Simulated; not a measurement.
Task: Ionisation ladder of radium, from Ra22+ to Ra43+. Each ion is in the ground configuration listed by NIST, and IE = E(next ion) - E(this ion). All-electron calculation, Dirac Kohn-Sham, PBE, spin-unpolarised, spherical densities, finite nucleus; open shells fill j = l - 1/2 first; Fermi nuclear charge, rms radius 5.7211 fm. Program: a radial shooting solver on a logarithmic mesh with Libxc functionals.

| species | configuration | IE, Delta-SCF (eV) | -e(HOMO) (eV) | HOMO |
|---|---|---|---|---|
| Ra22+ | [Kr] 4d10 4f14 5s2 5p4 | 610.96 | 596.14 | 5p3/2 |
| Ra23+ | [Kr] 4d10 4f14 5s2 5p3 | ? | 625.82 | 5p3/2 |
| Ra24+ | [Kr] 4d10 4f14 5s2 5p2 | 723.87 | 707.63 | 5p1/2 |
| Ra25+ | [Kr] 4d10 4f14 5s2 5p1 | ? | 740.15 | 5p1/2 |
| Ra26+ | [Kr] 4d10 4f14 5s2 | 848.62 | 831.69 | 5s1/2 |
| Ra27+ | [Kr] 4d10 4f14 5s1 | 882.70 | 865.61 | 5s1/2 |
| Ra28+ | [Kr] 4d10 4f14 | 1022.7 | 994.19 | 4f7/2 |
| Ra29+ | [Kr] 4d10 4f13 | 1080.4 | 1051.4 | 4f7/2 |
| Ra30+ | [Kr] 4d10 4f12 | 1139.3 | 1109.7 | 4f7/2 |
| Ra31+ | [Kr] 4d10 4f11 | 1199.3 | 1169.1 | 4f7/2 |
| Ra32+ | [Kr] 4d10 4f10 | 1260.3 | 1229.6 | 4f7/2 |
| Ra33+ | [Kr] 4d10 4f9 | 1322.5 | 1291.2 | 4f7/2 |
| Ra34+ | [Kr] 4d10 4f8 | 1385.8 | 1354.0 | 4f7/2 |
| Ra35+ | [Kr] 4d10 4f7 | 1450.1 | 1417.7 | 4f7/2 |
| Ra36+ | [Kr] 4d10 4f6 | 1526.8 | 1493.7 | 4f5/2 |
| Ra37+ | [Kr] 4d10 4f5 | 1593.8 | 1560.2 | 4f5/2 |
| Ra38+ | [Kr] 4d10 4f4 | 1661.9 | 1627.7 | 4f5/2 |
| Ra39+ | [Kr] 4d10 4f3 | ? | 1696.2 | 4f5/2 |
| Ra40+ | [Kr] 4d10 4f2 | 1801.1 | 1765.8 | 4f5/2 |
| Ra41+ | [Kr] 4d10 4f1 | 1872.2 | 1836.5 | 4f5/2 |
| Ra42+ | [Kr] 4d10 | 2209.0 | 2175.9 | 4d5/2 |
| Ra43+ | [Kr] 4d9 | ? | 2242.2 | 4d5/2 |

Estimate the withheld Delta-SCF values.

Result: Ra23+: 640.77 eV (NIST 660); Ra25+: 756.53 eV (NIST 770); Ra39+: 1731.0 eV (NIST 1750); Ra43+: 2275.6 eV (NIST 2271).

Beside tabulated values, note that spin-unpolarised runs miss the spin-polarisation part of the exchange energy of open shells.

Timing: 23 timed runs behind this took 0.14 to 0.21 s of wall time each (median 0.17 s), on one thread (processor not recorded).
